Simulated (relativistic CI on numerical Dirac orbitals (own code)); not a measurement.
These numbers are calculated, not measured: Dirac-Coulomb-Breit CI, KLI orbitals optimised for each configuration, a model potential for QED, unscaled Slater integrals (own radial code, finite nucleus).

Configuration list (outside the closed core 1s2): 2s²2p⁵, 2s2p⁶, 2s²2p⁴3s, 2s²2p⁴3p, 2s²2p⁴3d, 2p⁶3s, 2s2p⁵3s, 2p⁶3p, 2s²2p⁴4s, 2s²2p⁴4p, 2s²2p³3s², 2p⁶3d, 2s2p⁵3p, 2s²2p⁴4d, 2s²2p⁴4f, 2s²2p³3s3p, 2s2p⁵3d, 2s²2p⁴5s, 2s²2p³3s3d, 2s²2p⁴5p, 2s²2p³3p², 2s²2p⁴5d, 2s²2p⁴5f, 2s²2p⁴5g, 2s²2p³3p3d, 2s²2p³3d², 2s2p⁴3s², 2s2p⁵4s, 2s2p⁴3s3p, 2s2p⁵4p, 2s2p⁵4d, 2s2p⁵4f, 2s2p⁴3s3d, 2s2p⁴3p², 2s2p⁴3p3d, 2s2p⁵5s. Levels of other configurations are missing.

At this charge energies of transitions that change n are usually good to better than 1 %, and those within a shell (Δn = 0) to a few per cent.

Outline of the computed level scheme of Lv CVIII. Lowest level of each configuration: 2s²2p⁵ ²P°3/2 at 0.0 eV; 2s2p⁶ ²S1/2 at 14405.5 eV; 2s²2p⁴3s ⁴P5/2 at 19443.4 eV; 2s²2p⁴3p ²D°5/2 at 19692.0 eV; 2s²2p⁴3d ²F7/2 at 23831.3 eV; 2s²2p⁴4s ⁴P5/2 at 30312.1 eV; 2s²2p⁴4p ²D°5/2 at 30409.7 eV; 2s²2p⁴4d ²F7/2 at 32088.6 eV.

Some strong electric-dipole decays among the lowest 45 levels: 2s²2p⁴3d ²P3/2 → 2s²2p⁵ ²P°3/2 (1.3e+16 s⁻¹); 2s²2p⁴3d ²D5/2 → 2s²2p⁵ ²P°3/2 (1.2e+16 s⁻¹); 2s²2p⁴3d ²D5/2 → 2s²2p⁵ ²P°3/2 (5.5e+15 s⁻¹); 2s²2p⁴3d ²P1/2 → 2s²2p⁵ ²P°3/2 (4.7e+15 s⁻¹); 2s²2p⁴4d ²D5/2 → 2s²2p⁵ ²P°3/2 (4.3e+15 s⁻¹); 2s2p⁶ ²S1/2 → 2s²2p⁵ ²P°3/2 (3.0e+15 s⁻¹); 2s²2p⁴3d ⁴P1/2 → 2s²2p⁵ ²P°3/2 (2.9e+15 s⁻¹); 2s²2p⁴3s ²P3/2 → 2s²2p⁵ ²P°3/2 (2.6e+15 s⁻¹).

LS names give the leading component of a level, which can be under half, so a name can repeat, a term be missing and a line seem to break the LS rules.

Run time: the run behind this took 4.9 s of wall time on one thread (processor not recorded).
